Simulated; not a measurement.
Isoelectronic series with 82 electrons, all held in the configuration [Hg] 6p2, which need not be the ground one along the series. Method: scalar-relativistic Kohn-Sham, BLYP, spin-polarised, spherical densities, finite nucleus; open shells are filled with parallel spins first (spin-orbit coupling, left out, can overturn this in heavy ions); Fermi nuclear charge, rms radius of each element as measured or else 0.836 A^(1/3) + 0.57 fm; computed with a radial shooting solver on a logarithmic mesh with Libxc functionals. Total energies (hartree) and orbital eigenvalues (Ry) (* marks an orbital that is empty in some or all of the ions):

| ion | E (hartree) | 6p down* | 6p up | 6s down | 6s up |
|---|---|---|---|---|---|
| Pb | -20877.1393 | -0.21190 | -0.27362 | -0.83912 | -0.89543 |
| Po2+ | -22185.6100 | -1.49819 | -1.59070 | -2.43890 | -2.52346 |
| Rn4+ | -23544.8389 | -3.21972 | -3.33537 | -4.48220 | -4.58763 |
| Ra6+ | -24956.2318 | -5.28916 | -5.42471 | -6.89046 | -7.01379 |
| Th8+ | -26420.6395 | -7.67269 | -7.82627 | -9.63559 | -9.77507 |
| U10+ | -27939.4138 | -10.35208 | -10.52248 | -12.70419 | -12.85865 |
| Pu12+ | -29514.2006 | -13.31620 | -13.50256 | -16.08985 | -16.25838 |
| Cm14+ | -31147.2180 | -16.55780 | -16.75947 | -19.79045 | -19.97231 |
| Cf16+ | -32838.9424 | -20.07213 | -20.28859 | -23.80525 | -23.99980 |
| Fm18+ | -34591.7499 | -23.85594 | -24.08677 | -28.13656 | -28.34324 |
| No20+ | -36408.1506 | -27.90711 | -28.15194 | -32.78839 | -33.00664 |
| Rf22+ | -38289.7219 | -32.22442 | -32.48296 | -37.76508 | -37.99440 |
| Sg24+ | -40240.0511 | -36.80718 | -37.07914 | -43.07402 | -43.31388 |
| Hs26+ | -42261.8020 | -41.65527 | -41.94040 | -48.72276 | -48.97263 |
| Ds28+ | -44355.8958 | -46.76916 | -47.06722 | -54.71749 | -54.97684 |
| Cn30+ | -46529.0260 | -52.14922 | -52.46000 | -61.07233 | -61.34058 |
| Fl32+ | -48783.2703 | -57.79652 | -58.11980 | -67.79667 | -68.07324 |
| Lv34+ | -51123.7465 | -63.71216 | -64.04773 | -74.90476 | -75.18899 |
| Og36+ | -53555.1838 | -69.89755 | -70.24521 | -82.41128 | -82.70248 |

Cost: 19 timed runs behind this took 0.47 to 5.8 s of wall time each (median 0.49 s), on one thread of Intel Xeon Platinum 8259CL. The hosts were shared, so the times are rough.
